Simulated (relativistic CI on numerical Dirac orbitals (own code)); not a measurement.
Method of calculation: Dirac-Coulomb-Breit CI, KLI orbitals optimised for each configuration, model QED, unscaled Slater integrals (own radial code, finite nucleus).

The strongest absorption lines from the ground level of an ion, among the configurations computed and to levels below about 245 eV (vacuum wavelength in Å, gf): 52.975 (0.15), 53.770 (0.15), 61.301 (2.3), 62.024 (1.7), 63.002 (1.1), 64.525 (0.39), 66.847 (0.21), 68.112 (0.11).

Problem. Which ion is it?
A. Hs³⁵⁺
B. Rg³⁶⁺
C. Hs³³⁺
D. No²⁷⁺

Solution. C. Hs³³⁺ has 75 electrons and the ground level 5s2 5p6 5d7 4F_9/2; the strongest line goes to 5s2 5p6 5d6 5f 4G°_11/2. The pattern of lines fixes the number of electrons, and along that sequence the line energies rise steadily with the charge (about as its square where n changes within one kind of shell, about linearly where n is kept but much faster in heavy ions where fine structure, which grows about as Z⁴, sets the gap, and irregularly where shells cross), which fixes Z. Configurations outside the model, such as inner-shell arrays, can give stronger lines. At this charge energies of transitions that change n are usually good to better than 1 %, and those within a shell (Δn = 0) to a few per cent. Terms inside the open d or f shell come out 10 to 20 % too wide with unscaled integrals.

LS names give the leading component of a level, which can be under half, so a name can repeat, a term be missing and a line seem to break the LS rules.

Time and hardware: the run behind this needed 2.2 s on one thread (processor not recorded).
